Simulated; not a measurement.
`[CH3][Al]([CH3])[F]` + silanol → `[CH3][Al-]([CH3])([F])[OH+][SiH3]` at 700 K and 1 bar (adduct formation).

Isolated molecules relaxed with PBE0-D4/def2-TZVP; ΔE leaves out vibrations. CCSD(T)/CBS adds triple-zeta CCSD(T) − MP2 to the extrapolated MP2 energy (def2 sets, frozen cores). Each species was taken in one conformer, which may not be the lowest.

| species | CCSD(T)/CBS energy (Eh) | H − E (kJ/mol) | S (J/(mol·K)) |
| --- | --- | --- | --- |
| `[CH3][Al]([CH3])[F]` | -421.62460 | 266.7 | 471.6 |
| `O[SiH3]` | -366.69042 | 144.6 | 321.7 |
| `[CH3][Al-]([CH3])([F])[OH+][SiH3]` | -788.34964 | 423.7 | 624.1 |

H − E and S are ideal-gas, rigid-rotor, harmonic terms from PBE0-D4/def2-TZVP, for one conformer and one mirror image of each species. 1 Eh = 2625.50 kJ/mol, R = 8.31446 J/(mol·K).

Task: By hand: ΔE, ΔH, ΔS and ΔG.

Result: ΔE = (-788.34964) − (-421.62460) − (-366.69042) = -0.03462 Eh = -90.9 kJ/mol. Δ(H − E) = 423.7 − 266.7 − 144.6 = 12.4, so ΔH = -78.5 kJ/mol. ΔS = 624.1 − 471.6 − 321.7 = -169.2 J/(mol·K). ΔG = -78.5 − 700 × (-169.2)/1000 = 39.9 kJ/mol.

Task: By hand: the equilibrium constant, and the temperature at which ΔG would vanish if ΔH and ΔS stayed fixed.

Result: log₁₀ K = −ΔG/(RT ln 10) = -3.0. ΔG = 0 at ΔH/ΔS = 464 K.

The number of gas molecules changes by -1, which sets the sign of ΔS. A doubt of 5 kJ/mol in ΔE shifts log₁₀ K by 0.4 here. Other conformers and mirror images would add mixing entropy, several J/(mol·K) or more a flexible species. Modes under 60 cm⁻¹, often nearly free rotors, make the harmonic entropy too high. These are equilibria of isolated gas molecules and say nothing of rates. Largest T1 diagnostic: 0.011 (customary marks: 0.02 for closed shells, 0.045 for open ones).

Wall-clock times of runs on species here (6 to 16 atoms): PBE0-D4/def2-TZVP relaxation (3 runs), 6 to 30 s each on 2 threads, plus one NVIDIA H100 GPU for one of the runs; PBE0-D4/def2-TZVP vibrational analysis (3 runs), 22 s to 2.9 min each on 2 threads, plus one NVIDIA H100 GPU for one of the runs. The processor wasn't recorded. Some GPUs were shared, so the times are rough. The program was a development build.
